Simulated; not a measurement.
Saddle point of C2H6O2Si, closed shell (C₂H₆O₂Si (COC(=O)[SiH3]) → C₂H₆O₂Si (COC(O)=[SiH2]); bonds formed: H1–O6; bonds broken: H1–Si2), PBE0-D4/def2-TZVP structure:

H1  (1.232, -1.403, -0.887)
Si2  (1.530, -1.458, 0.969)
C3  (0.263, -0.265, 0.065)
O4  (-0.575, 0.653, 0.413)
C5  (-1.336, 1.303, -0.622)
O6  (0.396, -0.570, -1.160)
H7  (0.691, -2.135, 2.016)
H8  (2.369, -0.520, 1.791)
H9  (-1.966, 2.025, -0.109)
H10  (-1.940, 0.569, -1.156)
H11  (-0.663, 1.801, -1.320)
(Å)

Energies are electronic, without zero-point energy. Barriers and step energies count from the start structure reached by relaxing down the imaginary mode; all methods use the PBE0-D4 structures, on which another method's saddle can fall below an end. Computed with an electronic-structure code (basis: def2-TZVPP, with def2-QZVPP for the basis limit); correlated methods freeze the cores. B3LYP uses VWN-RPA correlation. Extrapolation: Hartree–Fock as exp(−7.88 √X), correlation as X^−2.97.

```json
{"method": "SPW92", "barrier (kJ/mol)": "197.8", "step energy (kJ/mol)": "133.3"}
{"method": "PBE-D4", "barrier (kJ/mol)": "?", "step energy (kJ/mol)": "151.5"}
{"method": "BLYP-D4", "barrier (kJ/mol)": "236.9", "step energy (kJ/mol)": "162.1"}
{"method": "r2SCAN-D4", "barrier (kJ/mol)": "240.3", "step energy (kJ/mol)": "161.4"}
{"method": "B97M-V", "barrier (kJ/mol)": "242.3", "step energy (kJ/mol)": "153.7"}
{"method": "PBE0-D4", "barrier (kJ/mol)": "237.8", "step energy (kJ/mol)": "161.3"}
{"method": "B3LYP-D4", "barrier (kJ/mol)": "?", "step energy (kJ/mol)": "169.5"}
{"method": "r2SCAN0-D4", "barrier (kJ/mol)": "250.7", "step energy (kJ/mol)": "167.3"}
{"method": "BHLYP-D4", "barrier (kJ/mol)": "271.5", "step energy (kJ/mol)": "182.2"}
{"method": "CAM-B3LYP-D4", "barrier (kJ/mol)": "256.6", "step energy (kJ/mol)": "180.3"}
{"method": "wB97X-V", "barrier (kJ/mol)": "258.6", "step energy (kJ/mol)": "187.3"}
{"method": "wB97M-V", "barrier (kJ/mol)": "249.0", "step energy (kJ/mol)": "172.9"}
{"method": "B2PLYP", "barrier (kJ/mol)": "257.6", "step energy (kJ/mol)": "179.7"}
{"method": "PBE-QIDH", "barrier (kJ/mol)": "255.1", "step energy (kJ/mol)": "177.7"}
{"method": "RPA on PBE", "barrier (kJ/mol)": "250.2", "step energy (kJ/mol)": "173.4"}
{"method": "HF", "barrier (kJ/mol)": "309.6", "step energy (kJ/mol)": "207.6"}
{"method": "MP2", "barrier (kJ/mol)": "?", "step energy (kJ/mol)": "191.9"}
{"method": "CCSD", "barrier (kJ/mol)": "265.8", "step energy (kJ/mol)": "183.7"}
{"method": "CCSD(T)", "barrier (kJ/mol)": "255.6", "step energy (kJ/mol)": "178.0"}
```

Task: Fill in the withheld barriers. (To be estimated.)

Result: The calculation gives: PBE-D4 219.9; MP2 262.1; B3LYP-D4 250.2 kJ/mol. Each is the energy of the saddle less that of the start structure, by the same method.

For comparison, the barrier by CCSD(T) at an estimated basis limit (MP2 extrapolated from triple and quadruple zeta, plus CCSD(T) − MP2 in triple zeta) is 256.5 kJ/mol.

The T1 diagnostic stays at or below 0.021. The restricted Hartree–Fock reference is unstable towards an unrestricted one at one or more of these structures. The start structure is not quite a true minimum (one mode of 29i cm⁻¹).

For scale, one of the runs: CCSD(T)/def2-TZVPP, 250 basis functions, launched by `dft run in.yaml --threads 4 --pin off --events-out ev --progress --plain --max-ram 9574MiB`. Hardware: 4 CPU threads of an Arm Neoverse V2, shared host. Wall time 120 s; peak host memory 5.5 GiB.
